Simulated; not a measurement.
Geometry optimisation, DFT LDA, scalar-relativistic, plane waves, PAW.

input.yaml

```yaml
crystal:
  lattice:
    - [5.727565, 0.0, 0.0]
    - [0.0, 8.591347, 0.0]
    - [0.0, 0.0, 19.075]
  atoms:
    - { symbol: Al, position: [0.25, 0.1666667, 0.0524246] }
    - { symbol: Al, position: [0.75, 0.1666667, 0.0524246] }
    - { symbol: Al, position: [0.25, 0.5, 0.0524246] }
    - { symbol: Al, position: [0.75, 0.5, 0.0524246] }
    - { symbol: Al, position: [0.25, 0.8333333, 0.0524246] }
    - { symbol: Al, position: [0.75, 0.8333333, 0.0524246] }
    - { symbol: Al, position: [0.0, 0.0, 0.1585845] }
    - { symbol: Al, position: [0.5, 0.0, 0.1585845] }
    - { symbol: Al, position: [0.0, 0.3333333, 0.1585845] }
    - { symbol: Al, position: [0.5, 0.3333333, 0.1585845] }
    - { symbol: Al, position: [0.0, 0.6666667, 0.1585845] }
    - { symbol: Al, position: [0.5, 0.6666667, 0.1585845] }
    - { symbol: Al, position: [0.25, 0.1666667, 0.2647444] }
    - { symbol: Al, position: [0.75, 0.1666667, 0.2647444] }
    - { symbol: Al, position: [0.25, 0.5, 0.2647444] }
    - { symbol: Al, position: [0.75, 0.5, 0.2647444] }
    - { symbol: Al, position: [0.25, 0.8333333, 0.2647444] }
    - { symbol: Al, position: [0.75, 0.8333333, 0.2647444] }
    - { symbol: Al, position: [0.0, 0.0, 0.3709043] }
    - { symbol: Al, position: [0.5, 0.0, 0.3709043] }
    - { symbol: Al, position: [0.0, 0.3333333, 0.3709043] }
    - { symbol: Al, position: [0.5, 0.3333333, 0.3709043] }
    - { symbol: Al, position: [0.0, 0.6666667, 0.3709043] }
    - { symbol: Al, position: [0.5, 0.6666667, 0.3709043] }
    - { symbol: H, position: [0.8466657, 0.8985465, 0.4207077] }
basis:
  ecutwfc: 420.0
kpoints:
  mp_grid: { grid: [4, 3, 1] }
hamiltonian:
  xc: lda
  pseudopotentials: { kind: paw, paw: { folder: soft_1 } }
scf:
  occupations: { method: gaussian, width: 0.05 }
  lower_state_search: "off"
relax:
  f_tol: 0.03
  max_steps: 60
  adjacent_minimum: "off"
  constraints: [{ sites: [0, 1, 2, 3, 4, 5] }]
```

Launched with:

```bash
$ dft run input.yaml --threads 2 --pin off --max-ram 5120MiB --backend cpu --events-out ev --progress --plain --runs-dir out
```

Problem. Where does it end, and by what steps?

Solution. The forces met the threshold. The force dipped under the threshold on the way, but the program's further checks kept it going. Limits of this set-up: coarse k mesh, thin slab, slab without dipole correction, odd electron count without spin, PAW files made for another functional. After 11 steps the energy has fallen by 0.673 eV; H25 moved furthest, 1.05 Å. Joined: Al23–H25 (2.38 → 1.79 Å).

```tsv
step	energy less start (eV)	largest force component (eV/Å)	accepted
0	0.0000	1.144	yes
1	-0.3432	0.392	yes
2	-0.4124	0.214	yes
3	-0.4439	0.030	yes
4	-0.4462	0.044	yes
5	-0.4746	0.182	yes
6	-0.5432	0.291	yes
7	-0.6129	0.221	yes
8	-0.6511	0.151	yes
9	-0.6685	0.041	yes
10	-0.6720	0.016	yes
11	-0.6728	0.005	yes
```

```xyz
25
Lattice="5.7276 0.0000 0.0000 0.0000 8.5913 0.0000 0.0000 0.0000 19.0750" Properties=species:S:1:pos:R:3
Al 1.432 1.432 1.000
Al 4.296 1.432 1.000
Al 1.432 4.296 1.000
Al 4.296 4.296 1.000
Al 1.432 7.159 1.000
Al 4.296 7.159 1.000
Al -0.002 0.004 2.959
Al 2.862 -0.005 2.983
Al -0.001 2.864 2.928
Al 2.863 2.864 2.956
Al -0.002 5.724 2.959
Al 2.862 5.733 2.983
Al 1.420 1.450 4.825
Al 4.302 1.450 4.825
Al 1.420 4.276 4.826
Al 4.302 4.277 4.826
Al 1.407 7.160 4.847
Al 4.316 7.160 4.847
Al -0.002 -0.007 6.794
Al 2.861 0.012 6.753
Al -0.004 2.860 6.832
Al 2.860 2.864 6.779
Al -0.002 5.731 6.794
Al 2.861 5.716 6.752
H 5.725 7.158 7.874
```

The run took 2.3 min on 2 threads of Arm Neoverse V2 (shared host), peak memory 1 GiB.
